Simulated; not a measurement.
Dy II, configuration [Xe] 4f10 6s1 (the NIST ground configuration).

All-electron calculation, Dirac Kohn-Sham, LDA (Slater exchange, Perdew-Wang correlation), spin-unpolarised, spherical densities, finite nucleus; open shells fill j = l - 1/2 first; Fermi nuclear charge, rms radius 5.2218 fm. Program: a radial shooting solver on a logarithmic mesh with Libxc functionals.

Energy parts (eV):
part                      energy
total                 -330864.56
kinetic                362776.87
electron-nucleus      -815589.28
Hartree                128922.36
exchange-correlation    -6974.50

Orbitals (lengths in bohr, moments of r in powers of bohr):
| orbital | occ. | eigenvalue (eV) | <r> | <1/r> |
|---|---|---|---|---|
| 1s1/2 | 2 | -53547.55 | 0.02113 | 74.49 |
| 2s1/2 | 2 | -8918.852 | 0.08928 | 17.85 |
| 2p1/2 | 2 | -8486.879 | 0.07440 | 17.83 |
| 2p3/2 | 4 | -7687.608 | 0.08146 | 15.61 |
| 3s1/2 | 2 | -1989.457 | 0.2344 | 6.516 |
| 3p1/2 | 2 | -1800.348 | 0.2239 | 6.437 |
| 3p3/2 | 4 | -1634.434 | 0.2373 | 5.872 |
| 3d3/2 | 4 | -1307.800 | 0.2097 | 5.756 |
| 3d5/2 | 6 | -1271.532 | 0.2139 | 5.617 |
| 4s1/2 | 2 | -397.9979 | 0.5302 | 2.728 |
| 4p1/2 | 2 | -323.3930 | 0.5405 | 2.622 |
| 4p3/2 | 4 | -286.1367 | 0.5715 | 2.426 |
| 4d3/2 | 4 | -162.9762 | 0.6039 | 2.205 |
| 4d5/2 | 6 | -156.2322 | 0.6150 | 2.157 |
| 4f5/2 | 6 | -10.2047 | 0.8660 | 1.567 |
| 4f7/2 | 4 | -9.3259 | 0.8865 | 1.541 |
| 5s1/2 | 2 | -55.5058 | 1.301 | 1.026 |
| 5p1/2 | 2 | -35.3688 | 1.471 | 0.8980 |
| 5p3/2 | 4 | -30.6249 | 1.579 | 0.8273 |
| 6s1/2 | 1 | -9.1068 | 3.673 | 0.3427 |

The highest occupied level is 6s1/2 at -9.107 eV. Summed over all electrons, <r^2> = 54.09 bohr^2, which gives a Langevin (diamagnetic) susceptibility term of -42.8 x 10^-6 cm^3/mol.

Timing: the calculation behind this took 0.14 s on one thread (processor not recorded).
